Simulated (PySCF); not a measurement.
Two-component Hartree-Fock for Np⁷⁴⁺ (neptunium, charge +74)

Start: [Ar] 3d1; 3d5/2 filled at m_j = +5/2. Calculated with PySCF 2.14 in an even-tempered Gaussian basis (15 s from 28 bohr⁻², ratio 2.8; 13 p from 37 bohr⁻², ratio 2.8; 8 d from 37 bohr⁻², ratio 2.8; 3 f from 110 bohr⁻², ratio 3): generalised Hartree-Fock with the X2C-1e Hamiltonian and a Gaussian nucleus; one run each with spin-orbit coupling (SO) screened by Boettger's factors, then bare. This is a chosen level, not necessarily the ground level.

```
spinor shell  electrons  ε, screened SO (eV)  ε, bare SO (eV)  weight of nominal j (bare SO)  rms radius, bare SO (bohr)
       1s1/2          2            -125684.1        -125680.4                          1.000                      0.0150
       2s1/2          2             -28722.9         -28722.0                          1.000                      0.0604
       2p1/2          2             -27951.3         -28041.1                          1.000                      0.0503
       2p3/2          4             -23857.2         -23835.7                          1.000                      0.0599
       3s1/2          2             -11192.0         -11191.7                          1.000                       0.149
       3p1/2          2             -10877.1         -10900.1                          1.000                       0.140
       3d5/2          1              -9236.1          -9225.8                          1.000                       0.137
```

Q: Where does 3p3/2 lie, and what is the 3p spin-orbit splitting (bare SO)?

A: At -9794.7 eV, 1105.4 eV above 3p1/2.

```
   quantity   screened SO       bare SO
E (hartree)  -22242.76382  -22246.84394
        M_J           5/2           5/2
       ⟨J²⟩         8.750         8.750
       ⟨L²⟩         6.166         6.174
       ⟨S²⟩         0.916         0.924
```

Each row is a mean over spinors that exchange with the open shell spreads.

Breit and QED terms are absent; they matter most for the inner s and p1/2 levels.

Densities and radii are taken from the X2C orbitals without a picture-change correction, which distorts them close to the nucleus.
